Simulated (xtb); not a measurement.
C3H5, charge -1, singlet, from a rough starting geometry.

The xtb input:
```
$ xtb mol.xyz --gfn 2 --chrg -1 --opt vtight --json

# file mol.xyz
8

C      1.30841621     0.01345926     0.01085648
C     -0.03802702     0.42762324    -0.01248339
H      1.58152228    -1.02026923    -0.04481600
H      2.04524652     0.73792623    -0.03646580
H     -0.23359783     1.45470396    -0.00835682
C     -1.11079912    -0.64547267     0.07851369
H     -1.81001469    -0.46406936     0.93222612
H     -1.81930938    -0.53586102    -0.88567432
```

Question: Predict the HOMO-LUMO gap from GFN2-xTB (xtb).

Answer: 3.99 eV

Question: What total energy at the end of the optimisation does GFN2-xTB give?

Answer: -9.0502 Eh
